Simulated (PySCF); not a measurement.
Species: C9H10.
Atom-mapped SMILES: `[CH:1]#[C:2][C:3]#[C:4][C@@H:5]([CH:6]=[CH2:7])[CH2:8][CH3:9]` (hydrogens: H10 on C1; H11 on C5; H12 on C6; H13, H14 on C7; H15, H16 on C8; H17, H18, H19 on C9)

Method: PBE0-D3(BJ)/def2-SVP geometry optimisation, gas phase (PySCF); density fitting, grid level 1; the optimiser is geomeTRIC in internal coordinates, started from a GFN2-xTB structure with every atom displaced at random (about 0.01 Å).

Geometry at step 4:
```
atom  x, y, z in Å
C1      5.0372   -0.2616    0.2495
C2      3.8247   -0.1593    0.2357
C3      2.4581   -0.0410    0.2163
C4      1.2455    0.0642    0.2110
C5     -0.2092    0.1687    0.1665
C6     -0.6260    1.0973   -0.9471
C7     -1.3068    2.2255   -0.7535
C8     -0.8558   -1.2268    0.0297
C9     -2.3679   -1.1965    0.1430
H10     6.1049   -0.3711    0.2649
H11    -0.5450    0.6089    1.1243
H12    -0.3404    0.7862   -1.9598
H13    -1.5928    2.5521    0.2516
H14    -1.5944    2.8654   -1.5918
H15    -0.5445   -1.6574   -0.9373
H16    -0.4219   -1.8814    0.8025
H17    -2.8191   -0.5498   -0.6243
H18    -2.6862   -0.8119    1.1254
H19    -2.7915   -2.2054    0.0299
```

Task: What forces act on the atoms?

Result: 
```csv
atom,Fx (eV/Å),Fy (eV/Å),Fz (eV/Å)
C1,-0.020,-0.043,0.008
C2,-0.028,0.028,-0.013
C3,0.181,-0.017,0.021
C4,-0.150,-0.009,-0.023
C5,0.009,-0.043,-0.004
C6,-0.039,0.029,0.092
C7,0.009,0.018,-0.087
C8,0.085,-0.024,-0.028
C9,-0.035,-0.005,0.028
H10,0.033,0.022,-0.002
H11,0.006,-0.002,-0.012
H12,0.007,0.007,0.026
H13,-0.008,0.009,-0.017
H14,-0.013,0.012,0.018
H15,-0.022,0.010,-0.003
H16,-0.021,0.005,0.015
H17,0.001,-0.005,-0.008
H18,0.002,0.006,-0.002
H19,0.003,0.000,-0.009
```

The largest, 0.18 eV/Å, acts on C3; the rms over all components is 0.041 eV/Å. The forces sum to zero within rounding, as they must for an isolated molecule in no field.

Task: Give the force on C3 in Eh/bohr and in nN.

Result: 0.183 eV/Å ÷ 51.422 = 0.00356 Eh/bohr, and 0.183 eV/Å × 1.602 = 0.29 nN.

Task: How far is this geometry from the end of the optimisation?

Result: 0.002 eV above it, and 0.012 Å rms away after alignment. The bonds farthest from their final lengths, with half the difference of the two atoms' forces along the bond (positive lengthens):

```csv
bond,now (Å),final (Å),force along bond (eV/Å)
C3≡C4,1.217,1.219,+0.17
C8–C9,1.517,1.518,+0.06
```

The angle farthest from its final value is C5–C6–C7, 123.7° against 124.7°.

The cost below is that of the whole optimisation. Time: 2.0 min; peak memory 0.82 GiB. Hardware: one thread, Arm Neoverse V1 (aarch64), no GPU, shared host with 32 logical CPUs at a one-minute load of 22.
